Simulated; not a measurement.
Reactions of C2H8AlClSi (`C[SiH](C)[AlH][Cl]`).

Gas-phase electronic energies from the program, PBE0-D4/def2-TZVP geometries. CBS: MP2 limit from def2 TZ/QZ plus the TZ coupled-cluster correction, frozen cores. This one scheme is used for every species, atoms too. DFT in def2-TZVPP. No spin–orbit coupling; open shells (•) take unrestricted orbitals. Spin–orbit coupling would lower the free atoms: a little for Al, C, Cl, Si. Bonds to Ge are less sure, by a few kJ/mol each and by 10 to 20 or more in all where they break to atoms, as the def2 sets lack core-valence functions. Scalar relativity is left out up to krypton. One conformer a species, not always the lowest. Close contacts that the SMILES don't draw, and that count in the energies: Cl···Al 2.46 Å in `C[SiH2][AlH][CH2]Cl`; Cl···Al 2.51 Å in `F[SiH]([AlH2])[AlH][Cl]`.

| reaction | CCSD(T)/CBS(def2) (kcal/mol) |
| --- | --- |
| `C[SiH](C)[AlH][Cl]` + CH₃NH₂ → `C[NH][AlH][Cl]` + `C[SiH2]C` | ? |
| `C[SiH](C)[AlH][Cl]` + `CO[SiH2]P` → `P[SiH2][AlH][Cl]` + `CO[SiH](C)C` | -6.0 |
| `C[SiH](C)[AlH][Cl]` + `O[SiH3]` → `C[SiH](C)O[SiH3]` + `[AlH2][Cl]` | ? |
| `C[SiH](C)[AlH][Cl]` + `CC(C)N` → `CC(C)[NH][AlH][Cl]` + `C[SiH2]C` | -24.3 |
| `C[SiH](C)[AlH][Cl]` + `BNC=C` → `BN[SiH](C)C` + `C=[CH][AlH][Cl]` | -24.3 |
| `C[SiH](C)[AlH][Cl]` → Al• + 2 C• + Cl• + 8 H• + Si• | 1067.9 |
| `C[SiH](C)[AlH][Cl]` → `C[SiH2][AlH][CH2]Cl` | 53.2 |
| `C[SiH](C)[AlH][Cl]` + `F[SiH]([AlH2])[GeH3]` → `F[SiH]([AlH2])[AlH][Cl]` + `C[SiH](C)[GeH3]` | -6.0 |
| `C[SiH](C)[AlH][Cl]` + H₂O → `[OH][AlH][Cl]` + `C[SiH2]C` | ? |
| `C[SiH](C)[AlH][Cl]` → `[CH3][AlH][Cl]` + `C[SiH]` | 54.2 |

**Question.** Fill in the missing values. (Estimate.)

**Answer.** The program gave: `C[SiH](C)[AlH][Cl]` + CH₃NH₂ → `C[NH][AlH][Cl]` + `C[SiH2]C`: -24.5 kcal/mol; `C[SiH](C)[AlH][Cl]` + `O[SiH3]` → `C[SiH](C)O[SiH3]` + `[AlH2][Cl]`: -29.1 kcal/mol; `C[SiH](C)[AlH][Cl]` + H₂O → `[OH][AlH][Cl]` + `C[SiH2]C`: -34.3 kcal/mol.

Largest T1 diagnostic: 0.018, for Al•.

Wall times of runs on species here (3 to 15 atoms): PBE0-D4/def2-TZVPP single point (23 runs), 0.2 to 7 s each on 2 to 4 threads, plus one NVIDIA H100 GPU for 3 of the runs; PBE0-D4/def2-TZVP vibrational analysis (18 runs), 0.8 s to 4.2 min each on 2 to 4 threads. They ran on various AMD EPYC, Arm Neoverse and Intel Xeon processors (where recorded). Some hosts and some GPUs were shared with other jobs. The program was a development build.
